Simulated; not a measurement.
Values are calculated unless marked as measured or tabulated.
Kinetic energies: the exact non-interacting value of the Kohn-Sham orbitals and orbital-free approximations, as 100 (|E| - |E exact|)/|E exact|, negative where the magnitude is too small. Species: Xe [Xe]; Tc [Kr] 4d5 5s2; Zr4+ [Kr]. Code: a radial shooting solver on a logarithmic mesh with Libxc functionals. Model: non-relativistic Kohn-Sham, PBE, spin-polarised, spherical densities, point nucleus. Every spin shell is full or empty, so the densities are truly spherical. Functionals are evaluated on that one density, not self-consistently.

functional            Xe       Tc     Zr4+
exact (hartree)  7231.63  4204.49  3535.95
Thomas-Fermi       -5.19    -5.53    -5.66
von Weizsacker    -59.48   -56.30   -55.18
TF + vW           +35.33   +38.17   +39.16
TF + vW/9          -0.68    -0.67    -0.68
TF + vW/5          +2.92    +3.21    +3.30
LC94               +0.06    +0.08    +0.07
APBEK              +0.10    +0.14    +0.14
revAPBEK           +0.27    +0.34    +0.34
Perdew 92          -0.68    -0.66    -0.67
Thakkar            -0.61    -0.51    -0.49
LKT               +18.61   +20.36   +20.97
PG1               +14.60   +16.04   +16.54
DePristo-Kress     -0.12    -0.06    -0.05
Ernzerhof          -0.42    -0.37    -0.36

Time and hardware: 3 timed runs behind this took 0.26 to 0.32 s of wall time each, on one thread (processor not recorded).
